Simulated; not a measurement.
Reaction (substitution at a C–Si bond): `NC#C[SiH3]` + H₂Te → `NC#C[TeH]` + SiH₄

Program: an electronic-structure code. Geometries: PBE0-D4/def2-TZVP. ΔE: electronic, gas phase. CCSD(T)/CBS is the MP2 limit (def2-TZVPP, def2-QZVPP) plus CCSD(T) − MP2 in def2-TZVPP, frozen cores. This one scheme is used for every species. DFT in def2-TZVPP. B3LYP here is the variant with VWN-RPA as its local correlation; programs differ in this. def2 core potentials past Kr. For Te outer-core shells are correlated without core-valence functions, which leaves a few kJ/mol of doubt a bond. One conformer a species, not always the lowest.

`NC#C[SiH3]`:

```xyz
9

N     2.196   -0.990   -0.373
C     0.995   -0.447   -0.165
C    -0.086    0.048    0.075
Si   -1.696    0.783    0.428
H     2.204   -1.954   -0.671
H     2.868   -0.415   -0.858
H    -2.774   -0.159    0.027
H    -1.852    2.047   -0.337
H    -1.854    1.088    1.874
```

H₂Te:

```xyz
3

Te   -0.493   -0.481   -0.361
H    -0.364    1.164   -0.215
H     0.857   -0.683    0.576
```

`NC#C[TeH]`:

```xyz
7

N     0.025    1.263   -1.230
C    -0.018    0.384   -0.232
C    -0.040   -0.469    0.630
Te   -0.142   -1.665    2.229
H    -0.848    1.643   -1.556
H     0.797    1.910   -1.250
H     0.225   -3.067    1.409
```

SiH₄:

```xyz
5

Si    0.000    0.000    0.000
H     1.445    0.199    0.276
H    -0.618    1.301   -0.360
H    -0.664   -0.546    1.210
H    -0.163   -0.954   -1.126
```

```tsv
level	ΔE (eV)
ωB97X-V	0.62
PBE	0.59
PBE0	0.63
B3LYP	0.64
MP2/def2-SVP	0.68
CCSD/def2-SVP	0.70
CCSD/def2-TZVPP	0.64
HF/def2-QZVPP	0.70
```

(1) What does CCSD(T)/CBS give? (Best estimate.)

Largest T1 diagnostic among the species: 0.013.

Answers

(1) Computed: +0.62 eV. The listed levels differ from it by 0.00, -0.03, 0.01, 0.02, 0.06, 0.08, 0.02, 0.08 eV.

In def2-TZVPP, CCSD(T) changes the Hartree–Fock value by −0.09 eV (the triples alone add −0.02 eV) and MP2 changes it by −0.11 eV. Leaving LDA and LC-ωPBE aside and taking each functional with its dispersion term where it has one, the values, not all of them listed here, spread over 0.10 eV, from revPBE-D4 to r2SCAN0-D4.

CCSD(T)/CBS has its own doubt, a few kJ/mol and more with outer-core shells, so smaller differences from it don't rank the levels.

Wall times of runs on species here (3 to 9 atoms): CCSD(T)/def2-SVP single point (4 runs), 0.15 to 5.5 s each; revPBE-D4/def2-TZVPP single point (4 runs), 0.3 to 2.2 s each; LC-wPBE/def2-TZVPP single point (2 runs), 2.8 s each; CCSD(T)/def2-QZVPP single point (2 runs), 3 to 12 s each; MP2/def2-QZVPP single point (2 runs), 17 to 19 s each; PBE0-D4/def2-TZVP vibrational analysis (4 runs), 1.5 s to 2 min each. They ran on 2 threads of Arm Neoverse V1 (where recorded). Some hosts were shared, and the program was a development build.
